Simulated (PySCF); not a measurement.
## One change at a time: excitation energies

Theory: PySCF, TDDFT CAM-B3LYP/def2-SVPD, vertical, gas phase, core orbitals frozen in the response. Geometries: GFN2-xTB; one conformer of each isolated species. Triplets are in the Tamm–Dancoff approximation.

Parent: `CC#C[Si@H]1C[Si@@H](F)C1`, with lowest singlet excitation energy 5.90 eV, S1–T1 gap 0.91 eV, HOMO–LUMO gap 9.63 eV, mean static polarisability 107.6 au, HOMO energy -8.89 eV, LUMO energy 0.73 eV. Its spectrum: 5.90 eV (f 0.000); 6.14 eV (f 0.027); 6.18 eV (f 0.002); 7.06 eV (f 0.000); 7.07 eV (f 0.012).

(1) How do these changes move the values? CH2 replaced by C=O (`O=CC#C[Si@H]1C[Si@@H](F)C1`); F replaced by Cl (`CC#C[Si@H]1C[Si@@H](Cl)C1`); C replaced by Si (`F[Si@H]1C[Si@@H](C#C[SiH3])C1`); Si replaced by C (`CC#C[C@H]1C[Si@H](F)C1`); C replaced by Si (`CC#C[Si@@H]1C[Si@H](F)[SiH2]1`); CH2 replaced by C=O (`CC#C[Si@@H]1C[Si@@H](F)C1=O`).

## Answers

(1) 

```
             change                         SMILES  Δ S1 (eV)  Δ S1−T1 (eV)  Δ gap (eV)  Δ α (au)  Δ HOMO (eV)  Δ LUMO (eV)
CH2 replaced by C=O     O=CC#C[Si@H]1C[Si@@H](F)C1      -2.13         -0.32       -1.30      +4.5        -0.77        -2.07
   F replaced by Cl      CC#C[Si@H]1C[Si@@H](Cl)C1      -0.02         -0.01       -0.08     +13.6        +0.03        -0.05
   C replaced by Si  F[Si@H]1C[Si@@H](C#C[SiH3])C1      -0.34         +0.01       -0.15     +15.7        -0.35        -0.50
   Si replaced by C         CC#C[C@H]1C[Si@H](F)C1      +0.58         +0.08       +0.09     -15.5        +0.33        +0.42
   C replaced by Si  CC#C[Si@@H]1C[Si@H](F)[SiH2]1      -0.81         -0.41       -1.24     +22.2        +0.36        -0.88
CH2 replaced by C=O    CC#C[Si@@H]1C[Si@@H](F)C1=O      -3.89         -0.30       -3.26      +5.7        +1.33        -1.93
```

S1 falls most with CH2 replaced by C=O (-3.89 eV), and it rises most with Si replaced by C (+0.58 eV). S1 is simply the lowest singlet of each species and needn't be the same kind of state throughout. Over these 6 changes the shifts of S1 and of the HOMO–LUMO gap correlate with r = 0.96.

Cost: 7 timed runs behind this (TDDFT CAM-B3LYP/def2-SVPD; inputs of 16 to 17 atoms) needed 83 s to 2.2 min of wall time each (median 99 s), on one thread of various Arm Neoverse processors. The hosts were shared, so the times are rough.
